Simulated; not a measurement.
# Cost against result

Saddle point of CH₅AlClN, closed shell (CH₅AlClN ([CH3][NH][AlH][Cl]) → CH₅N ([CH3][NH2]) + AlCl (still joined by a long Al–N bond); bonds formed: N2–H4; bonds broken: Al1–H4; bonds weakened to dative contacts: Al1–N2), PBE0-D4/def2-TZVP structure:

```tsv
atom	x (Å)	y (Å)	z (Å)
Al1	-1.5309	0.7290	-1.0254
N2	-0.4431	-0.4267	-0.0252
C3	0.8395	-0.2892	0.6529
H4	-0.7453	-0.6996	-1.4974
Cl5	-0.7149	2.6948	-0.8519
H6	-0.9238	-1.2816	0.2437
H7	1.3396	0.6093	0.2911
H8	0.6948	-0.1819	1.7329
H9	1.4841	-1.1539	0.4792
```

Barriers are electronic and count from the start structure reached by relaxing down the imaginary mode.

Computed with an electronic-structure code (basis: as named in each row); correlated methods freeze the cores. B3LYP uses VWN-RPA correlation. Extrapolation: Hartree–Fock as exp(−7.88 √X), correlation as X^−2.97.

Times are rough, for one single point on 4 threads of a shared host (Intel Xeon).

The estimate by CCSD(T) at an estimated basis limit (MP2 extrapolated from triple and quadruple zeta, plus CCSD(T) − MP2 in triple zeta) is 63.93 kcal/mol.

```tsv
method	basis	time (s)	barrier (kcal/mol)	method less estimate
HF	STO-3G	under 1	122.26	58.33
PBE-D4	STO-3G	under 1	77.54	13.62
SPW92	def2-SVP	under 1	50.02	-13.91
B3LYP-D4	6-31G	1	56.55	-7.38
PBE-D4	def2-SVP	2	52.94	-10.98
PBE0-D4	def2-SVP	2	60.97	-2.96
SPW92	def2-TZVPP	2	51.02	-12.91
PBE-D4	def2-TZVPP	3	53.87	-10.05
BLYP-D4	def2-TZVPP	3	56.36	-7.57
BHLYP-D4	def2-TZVPP	4	71.64	7.72
B3LYP-D4	def2-TZVPP	4	62.58	-1.35
CAM-B3LYP-D4	def2-TZVPP	4	67.33	3.40
PBE0-D4	def2-TZVPP	4	61.64	-2.29
wB97M-V	def2-SVP	6	64.83	0.90
CCSD(T)	def2-SVP	6	64.03	0.10
r2SCAN-D4	def2-TZVPP	6	60.25	-3.68
r2SCAN0-D4	def2-TZVPP	6	65.59	1.66
B2PLYP	def2-TZVPP	8	64.20	0.28
PBE-QIDH	def2-TZVPP	8	66.99	3.07
RPA on PBE	def2-TZVPP	10	61.41	-2.52
B97M-V	def2-TZVPP	10	63.13	-0.79
wB97X-V	def2-TZVPP	10	69.21	5.29
wB97M-V	def2-TZVPP	11	65.80	1.87
MP2	def2-QZVPP	34	65.19	1.26
CCSD(T)	def2-TZVPP	74	63.92	0.00
```

All methods are single points on the PBE0-D4 structures.

The T1 diagnostic stays at or below 0.015. The restricted Hartree–Fock reference is unstable towards an unrestricted one at one or more of these structures. A large double-excitation amplitude points to some diradical character; no triplet was computed.

Labels in which every atom is bracketed show which atoms are joined, not bond orders.
